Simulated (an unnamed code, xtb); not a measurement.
C4H6AlNO: where a starting geometry ends

The starting geometry of this gas-phase singlet was built from a drawn formula by distance geometry and a force field; its bonds are those of `N#C[CH2][AlH][CH2]C=O`.

```xyz
13

C    -1.9423    1.1365    0.7684
C    -1.5929   -0.2463    0.5732
C     0.7791   -0.2173    3.0236
C    -0.3399    0.2564    3.8673
Al    0.2726   -0.5843    1.1396
N    -2.3059    2.2468    0.9408
O    -1.2873   -0.4636    4.1224
H    -1.6964   -0.5238   -0.4946
H    -2.2941   -0.9039    1.1562
H     1.3561   -1.0821    0.0974
H     1.5894    0.5970    3.0235
H     1.2149   -1.1782    3.5086
H    -0.4134    1.3086    4.1689
```

Where would you expect an optimisation with r2SCAN-D4/def2-SVP to take it?

A new bond forms, giving a structure given below by its coordinates. Distances that change by over a tenth: Al5–N6 (3.83 → 2.20 Å). Contacts that close: C1–Al5 (2.83 → 2.07 Å).

The energy falls by 0.38 eV over 29 steps:

```
step  E − E(last) (eV)
   1             0.381
   4             0.136
   7             0.110
  10             0.105
  13             0.103
  17             0.088
  20             0.072
  23             0.043
  26             0.001
  29             0.000
```

Final geometry (Å):

```yaml
atoms:
  - { symbol: C, position_ang: [-1.6484, 0.8177, 0.7401] }
  - { symbol: C, position_ang: [-1.7591, -0.5846, 0.7318] }
  - { symbol: C, position_ang: [0.6696, -0.1460, 2.9969] }
  - { symbol: C, position_ang: [-0.5129, 0.3033, 3.7680] }
  - { symbol: Al, position_ang: [0.2397, 0.0324, 1.0723] }
  - { symbol: N, position_ang: [-1.0183, 1.8217, 0.8659] }
  - { symbol: O, position_ang: [-1.5313, -0.3443, 3.9176] }
  - { symbol: H, position_ang: [-2.0378, -1.0434, -0.2247] }
  - { symbol: H, position_ang: [-2.2539, -1.0009, 1.6218] }
  - { symbol: H, position_ang: [1.2194, -0.0404, -0.1575] }
  - { symbol: H, position_ang: [1.5842, 0.4134, 3.2507] }
  - { symbol: H, position_ang: [0.8312, -1.2309, 3.1330] }
  - { symbol: H, position_ang: [-0.4425, 1.3478, 4.1795] }
```

From the same start GFN2-xTB ends elsewhere, differing in C1–Al5 (2.71 against 2.07 Å here), C3–Al5 (3.84 against 1.98 Å here), Al5–N6 (3.59 against 2.20 Å here), Al5–O7 (1.65 against 3.37 Å here).

The end wasn't checked by frequencies. Run with the unnamed code, 4.3 min on 2 threads of AMD EPYC (Zen 3) (shared host).
